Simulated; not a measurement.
`ClB(Cl)Br` + `N=C=O` → `O=C=NB(Cl)Cl` + HBr at 298.15 K and 1 bar (ligand exchange at a B–Br bond).

Computed with an electronic-structure code on PBE0-D4/def2-TZVP structures; ΔE is electronic, products minus reactants. CCSD(T)/CBS adds triple-zeta CCSD(T) − MP2 to the extrapolated MP2 energy (def2 sets, frozen cores). This one scheme is used for every species. For Br outer-core shells are correlated without core-valence functions, which leaves a few kJ/mol of doubt a bond. Scalar relativity is left out up to krypton. One conformer a species, not always the lowest.

```
       species  CCSD(T)/CBS energy (Eh)  H − E (kJ/mol)  S (J/(mol·K))
   `ClB(Cl)Br`              -3517.78256            33.3          310.3
       `N=C=O`               -168.51995            67.5          238.3
`O=C=NB(Cl)Cl`              -1112.39409            72.7          345.7
           HBr              -2573.91920            24.6          198.6
```

H − E and S are ideal-gas, rigid-rotor, harmonic terms from PBE0-D4/def2-TZVP, for one conformer and one mirror image of each species. 1 Eh = 2625.50 kJ/mol, R = 8.31446 J/(mol·K).

Q: By hand: ΔE, ΔH, ΔS and ΔG.

A: ΔE = (-1112.39409) + (-2573.91920) − (-3517.78256) − (-168.51995) = -0.01078 Eh = -28.3 kJ/mol. Δ(H − E) = 72.7 + 24.6 − 33.3 − 67.5 = -3.5, so ΔH = -31.8 kJ/mol. ΔS = 345.7 + 198.6 − 310.3 − 238.3 = -4.3 J/(mol·K). ΔG = -31.8 − 298.15 × (-4.3)/1000 = -30.5 kJ/mol.

Q: By hand: the equilibrium constant, and the temperature at which ΔG would vanish if ΔH and ΔS stayed fixed.

A: log₁₀ K = −ΔG/(RT ln 10) = 5.3. ΔG = 0 at ΔH/ΔS = 7395 K, far beyond where these terms or the molecules hold.

The number of gas molecules stays the same, so ΔS is small and ΔH decides. A doubt of 5 kJ/mol in ΔE shifts log₁₀ K by 0.9 here. Other conformers and mirror images would add mixing entropy, several J/(mol·K) or more a flexible species. Modes under 60 cm⁻¹, often nearly free rotors, make the harmonic entropy too high. These are equilibria of isolated gas molecules and say nothing of rates. Largest T1 diagnostic: 0.018 (customary marks: 0.02 for closed shells, 0.045 for open ones).

Wall-clock times of runs on species here (2 to 6 atoms): PBE0-D4/def2-TZVP relaxation (4 runs), 2.5 to 45 s each; PBE0-D4/def2-TZVP vibrational analysis (4 runs), 3.5 to 69 s each. They ran on 2 to 4 threads of AMD EPYC 7R13 or Arm Neoverse V2 (where recorded). Some hosts were shared, and the program was a development build.
